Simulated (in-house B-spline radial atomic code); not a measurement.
CAM-B3LYP excitations of Bh7+

Method: CAM-B3LYP. Computed with a B-spline radial code for spherical atoms: linear response of the closed shell [Rn] 5f14 with the functional's adiabatic kernel; scalar-relativistic (spin-free one-electron X2C), finite nucleus, no spin-orbit coupling, no double excitations, S, P, D and F terms only; shells from n = 4 respond. Only terms of natural parity with L up to 3 were computed.

Spin-orbit coupling is strong here, so these LS terms don't match observed levels.

Command:
```bash
python run_td.py task.json out
```
Settings (radii: box in bohr, nucleus in fm):
```
Z                        107
electrons                100
configuration            [Rn] 5f14
hamiltonian              x2c
method                   camb3lyp
box_radius               12.81
rms_radius               5.97332
intervals                68
```

Cost of the run: 5.1 s on 1 thread of Intel(R) Xeon(R) 6975P-C (Granite Rapids) (shared host).

The lowest states, in the order of their Tamm-Dancoff energies; the method's threshold (minus the highest occupied level) is 126.93 eV. Labels give the largest channel, * marks a mixed state, and oscillator strengths are full-response dipole values. Semilocal kernels can invert the small singlet-triplet splittings of Rydberg terms. Energies in eV:

```csv
state,full response,Tamm-Dancoff,oscillator strength
5f → 6d 3P,40.99,41.05,-
5f → 6d 3F,41.77,41.80,-
5f → 6d 1F,42.61,42.62,-
5f → 6d 1P,?,?,?
6p → 6d 3P,46.21,46.27,-
6p → 6d 3F,46.68,46.74,-
6p → 6d 1F*,48.69,48.72,-
5f → 7s 3F,48.83,48.84,-
5f → 7s 1F*,?,?,-
6p → 7s 3P,54.10,54.11,-
```

(1) Where does 5f → 6d 1P lie?

(2) Where does 5f → 7s 1F lie?

(3) How large is the singlet-triplet splitting of 5f → 6d (F terms) in Tamm-Dancoff?

(4) What polarisabilities and dispersion coefficient does the method give?

Results:

(1) At 43.59 eV in full response, 43.74 eV in Tamm-Dancoff, oscillator strength 0.104.

(2) At 49.17 eV in full response, 49.19 eV in Tamm-Dancoff.

(3) 0.818 eV, from the unrounded values.

(4) Dipole 2.467 bohr³, quadrupole 2.889 bohr⁵, C6 12.77 hartree·bohr⁶ for two such species.
